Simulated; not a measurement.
Values are calculated unless marked as measured or tabulated.
Species: Hg+. Configuration: [Xe] 4f14 5d10 6s1.

Level of theory: scalar-relativistic Kohn-Sham, AM05, spin-polarised, spherical densities, finite nucleus; open shells are filled with parallel spins first (spin-orbit coupling, left out, can overturn this in heavy ions); Fermi nuclear charge, rms radius 5.4648 fm (a radial shooting solver on a logarithmic mesh with Libxc functionals).

Energy parts (hartree):
total: -19607.3078
kinetic: 21991.8856
electron-nucleus: -48817.5907
Hartree: 7578.1843
exchange-correlation: -359.7870

Orbitals (lengths in bohr, moments of r in powers of bohr; r(max) is where P^2 peaks):
orbital  occ.  eigenvalue (hartree)   r(max)      <r^2>
1s up       1             -3053.229  0.01023  0.0003813
1s down     1             -3053.228  0.01023  0.0003813
2s up       1             -541.5019  0.05919   0.005803
2s down     1             -541.5017  0.05919   0.005803
2p up       3             -467.3047  0.04907   0.004901
2p down     3             -467.3045  0.04907   0.004901
3s up       1             -128.7403   0.1669    0.03740
3s down     1             -128.7400   0.1669    0.03740
3p up       3             -107.2932   0.1664    0.03852
3p down     3             -107.2929   0.1665    0.03852
3d up       5             -84.65839   0.1355    0.03189
3d down     5             -84.65812   0.1355    0.03189
4s up       1             -28.53634   0.3759     0.1801
4s down     1             -28.53581   0.3759     0.1801
4p up       3             -21.49991   0.3959     0.2060
4p down     3             -21.49927   0.3959     0.2060
4d up       5             -13.13833   0.4029     0.2330
4d down     5             -13.13758   0.4029     0.2330
5s up       1              -4.67593   0.8272     0.9118
5s down     1              -4.67527   0.8273     0.9113
4f up       7              -3.86145   0.3660     0.2811
4f down     7              -3.86065   0.3660     0.2811
5p up       3              -2.77993   0.9278      1.223
5p down     3              -2.77832   0.9278      1.220
5d up       5              -0.69801    1.164      2.580
5d down     5              -0.68630    1.161      2.519
6s up       1              -0.55554    2.141      7.019
6s down     0              -0.52248    2.126      7.127

The highest occupied level is 6s up at -15.117 eV. Summed over all electrons, <r^2> = 50.20 bohr^2, which gives a Langevin (diamagnetic) susceptibility term of -39.8 x 10^-6 cm^3/mol.

The calculation behind this took 0.32 s of wall time on one thread (processor not recorded).
